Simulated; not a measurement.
Reactions of `BCN=C`.

Gas-phase electronic energies from the program, PBE0-D4/def2-TZVP geometries. CCSD(T)/CBS is the MP2 limit (def2-TZVPP, def2-QZVPP) plus CCSD(T) − MP2 in def2-TZVPP, frozen cores. This one scheme is used for every species. Functionals use def2-TZVPP. B3LYP here is the variant with VWN-RPA as its local correlation; programs differ in this. Triplets are unrestricted, without spin–orbit coupling. Each species was taken in one conformer, which may not be the lowest. Close contacts that the SMILES don't draw, and that count in the energies: H···B 1.34 Å in `BB[SiH2]O`.

```csv
reaction,CCSD(T)/CBS(def2) (kJ/mol)
`BCN=C` + `C=C(N)O` → `BOC(=C)N` + `C=NC`,-125
`BCN=C` + H₂O → `C=NCO` + BH₃,?
`BCN=C` + `B[SiH2]O` → `BB[SiH2]O` + `C=NC`,?
`BCN=C` → `BN=C` + `[CH2]` (triplet),304
`BCN=C` → `BNC=C`,-180
`BCN=C` → `B1CCN1`,?
`BCN=C` → `B/C=N/C`,-5
`BCN=C` → `CN1BC1`,-64
`BCN=C` + `B1N[SiH2]1` → `BN1B[SiH2]1` + `C=NC`,-88
```

**Question.** Fill in the missing values. (An estimate is asked.)

**Answer.** Computed: `BCN=C` + H₂O → `C=NCO` + BH₃: +81.6 kJ/mol; `BCN=C` + `B[SiH2]O` → `BB[SiH2]O` + `C=NC`: -33.9 kJ/mol; `BCN=C` → `B1CCN1`: -173.8 kJ/mol.

Largest T1 diagnostic: 0.016, for `BN=C`.

Wall-clock times of runs on species here (3 to 11 atoms): PBE0-D4/def2-TZVPP single point (17 runs), 0.2 to 4.2 s each; PBE0-D4/def2-TZVP vibrational analysis (16 runs), 0.8 s to 2.6 min each. They ran on 2 to 4 threads of various AMD EPYC and Arm Neoverse processors (where recorded). Some hosts were shared with other jobs. The program was a development build.
